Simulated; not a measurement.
`[GeH3][Se][GeH3]` + `O=C[SeH]` → `O=C[Se][GeH3]` + `[GeH3][SeH]`  (ligand exchange at a Ge–Se bond)

Program: an electronic-structure code. Geometries: PBE0-D4/def2-TZVP. ΔE: electronic, gas phase. CBS: MP2 limit from def2 TZ/QZ plus the TZ coupled-cluster correction, frozen cores. DFT in def2-TZVPP. B3LYP here is the variant with VWN-RPA as its local correlation; programs differ in this. For Ge, Se outer-core shells are correlated without core-valence functions, which leaves a few kJ/mol of doubt a bond. Scalar relativity is left out up to krypton. One conformer a species, not always the lowest.

| level | ΔE (kJ/mol) | difference from CCSD(T)/CBS |
| --- | --- | --- |
| PBE-D4 | -3.8 | 0.7 |
| PBE0-D4 | -3.4 | 1.1 |
| B3LYP-D4 | -4.2 | 0.3 |
| ωB97X-V | -5.0 | -0.5 |
| ωB97M-V | -5.2 | -0.7 |
| PBE | -4.2 | 0.3 |
| PBE0 | -3.9 | 0.6 |
| B3LYP | -4.9 | -0.4 |
| HF/def2-TZVPP | -3.1 | 1.4 |
| MP2/def2-TZVPP | -4.4 | 0.1 |
| CCSD/def2-TZVPP | -4.2 | 0.3 |
| HF/def2-QZVPP | -2.9 | 1.6 |
| MP2/def2-QZVPP | -4.2 | 0.3 |
| SCS-MP2/def2-QZVPP | -3.9 | 0.6 |
| HF/CBS(def2) | -2.9 | 1.6 |
| CCSD/CBS(def2) | -3.9 | 0.6 |
| CCSD(T)/CBS | -4.5 | 0 |

Largest T1 diagnostic among the species: 0.015.

CCSD(T)/CBS has its own doubt, a few kJ/mol and more with outer-core shells, so smaller differences from it don't rank the levels.

Wall-clock times of runs on species here (5 to 9 atoms): PBE-D4/def2-TZVPP single point (4 runs), 1.6 to 2.8 s each; B97M-V/def2-TZVPP single point (3 runs), 6.5 to 10 s each; MP2/def2-QZVPP single point (4 runs), 12 to 23 s each; CCSD(T)/def2-TZVPP single point (4 runs), 31 s to 3.1 min each. They ran on 2 to 4 threads of Arm Neoverse N1 or Arm Neoverse V2. The hosts were shared, so the times are rough. The program was a development build.
